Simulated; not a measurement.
The mendelevium ion Md+ inside a hard spherical wall (all orbitals vanish at R), configuration held at [Rn] 5f13 7s1 and not refilled when levels cross. Method: scalar-relativistic Kohn-Sham, LDA (Slater exchange, Perdew-Wang correlation), spin-unpolarised, spherical densities, finite nucleus; Fermi nuclear charge, rms radius 5.89 fm (estimated from 0.836 A^(1/3) + 0.57 fm); computed with a radial shooting solver on a logarithmic mesh with Libxc functionals. Eigenvalues in eV, with the zero of energy where the potential of the charges vanishes at infinity; a dash marks a level that is unbound or too diffuse for the functional's potential to be trusted. A positive occupied level is held by the wall or, in an anion where self-interaction has pushed it up, behind a barrier. The pressure on the wall is -dE/dV.

| R (bohr) | E (hartree) | kinetic (hartree) | e(6s) | e(6p) | e(5f) | e(7s) | e(6d, empty) | e(7p, empty) | pressure (GPa) |
|---|---|---|---|---|---|---|---|---|---|
| free | -35591.1603 | 43712.216 | -69.045 | -32.550 | -12.591 | -9.973 | -6.422 | -5.275 | 0 |
| 15 | -35591.1603 | 43712.216 | -69.045 | -32.550 | -12.591 | -9.973 | -6.422 | -5.274 | < 0.0001 |
| 12 | -35591.1603 | 43712.216 | -69.044 | -32.550 | -12.590 | -9.972 | -6.421 | -5.261 | 0.000150 |
| 7 | -35591.1535 | 43712.280 | -68.816 | -32.329 | -12.365 | -9.652 | -6.097 | -4.048 | 0.413 |
| 5 | -35591.0762 | 43712.745 | -67.716 | -31.302 | -11.253 | -7.121 | -4.294 | 1.638 | 10.1 |
| 4 | -35590.8277 | 43714.059 | -65.642 | -29.384 | -9.053 | -0.943 | -0.655 | 12.710 | 72.6 |
| 3.5 | -35590.4262 | 43716.132 | -63.153 | -26.963 | -6.302 | 7.032 | 3.712 | 25.387 | 235 |
| 3 | -35589.3579 | 43721.424 | -58.136 | -21.638 | -0.575 | 24.024 | 12.659 | 49.999 | 898 |
| 2.5 | -35586.1235 | 43736.265 | -47.123 | -8.571 | 12.048 | 63.506 | 33.028 | 102.19 | 4140 |
| 2 | -35574.6897 | 43783.594 | -18.429 | 28.605 | 42.015 | 165.74 | 86.733 | 227.18 | 24600 |
| 1.5 | -35523.4563 | 43975.595 | 85.239 | 164.39 | 126.55 | 479.74 | 262.50 | 587.85 | 222000 |

Cost: 11 timed runs behind this needed 0.19 to 0.26 s of wall time each (median 0.22 s), on one thread (processor not recorded).
